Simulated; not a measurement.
Ac+, 88 electrons, occupied as [Rn] 7s2. All-electron calculation, scalar-relativistic Kohn-Sham, PBE, spin-polarised, spherical densities, finite nucleus; Fermi nuclear charge, rms radius 5.6697 fm. Program: a radial shooting solver on a logarithmic mesh with Libxc functionals.

Radial electron density D(r) = 4 pi r^2 rho(r):

r (bohr),D(r) (e/bohr)
0.003227,73.90
0.004444,96.50
0.00612,116.4
0.00836,126.7
0.01151,123.9
0.01586,113.9
0.02166,115.9
0.02983,143.2
0.04108,171.7
0.05612,160.5
0.07728,136.6
0.1064,157.6
0.1454,153.8
0.2002,102.6
0.2757,112.3
0.3767,99.63
0.5188,48.17
0.7144,34.61
0.9839,21.62
1.344,10.74
1.851,6.245
2.549,2.544
3.482,1.057
4.796,0.4419
6.604,0.07792
9.023,0.004065

D(r) has 4 maxima, at r = 0.00913, 0.0445, 0.124, 0.308 bohr, and minima at 0.0182, 0.0785, 0.220 bohr, inside which lie 1.85, 10.89, 30.13 electrons.

The calculation behind this took 0.28 s of wall time on one thread (processor not recorded).
